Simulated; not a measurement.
These are the eigenvalues of the occupied orbitals of an atom or ion with whole-number occupations (hartree). Method: scalar-relativistic Kohn-Sham, r2SCAN, spin-polarised, spherical densities, finite nucleus; meta-GGA in the generalised Kohn-Sham scheme; Fermi nuclear charge, rms radius of each element as measured or else 0.836 A^(1/3) + 0.57 fm; computed with a radial shooting solver on a logarithmic mesh with Libxc functionals.

orbital  eigenvalue
1s down   -4044.434
1s up     -4044.434
2s down   -751.8489
2s up     -751.8487
2p down   -629.5821
2p up     -629.5820
3s up     -189.4512
3s down   -189.4475
3p up     -155.1811
3p down   -155.1773
3d up     -124.2815
3d down   -124.2787
4s up     -48.42663
4s down   -48.42471
4p up     -37.17852
4p down   -37.17716
4d up     -25.42563
4d down   -25.42405
4f up     -12.86334
4f down   -12.86014
5s up     -11.20875
5s down   -11.19761
5p up      -7.79370
5p down    -7.77708
5d up      -4.06931
5d down    -4.04583
6s up      -2.43775
6s down    -2.41206
6p up      -1.60424
6p down    -1.58332
5f up      -0.82318

Which element is it, and in what charge state? The configuration may be excited. Open shells, if any, are filled with parallel spins first.

Answer. Z = 90, thorium, charge +3: Th3+ in [Rn] 5f1. The list shows which subshells hold electrons but not how many an open one holds; the 1s level, -4044.4 hartree, gives Z - s = 89.9 by -(Z - s)^2/2, which with screening and relativity narrows Z to a few neighbours, and the depths of the outer levels then fix element, charge and occupations together.

Cost: the run behind this took 0.23 s on one thread (processor not recorded).
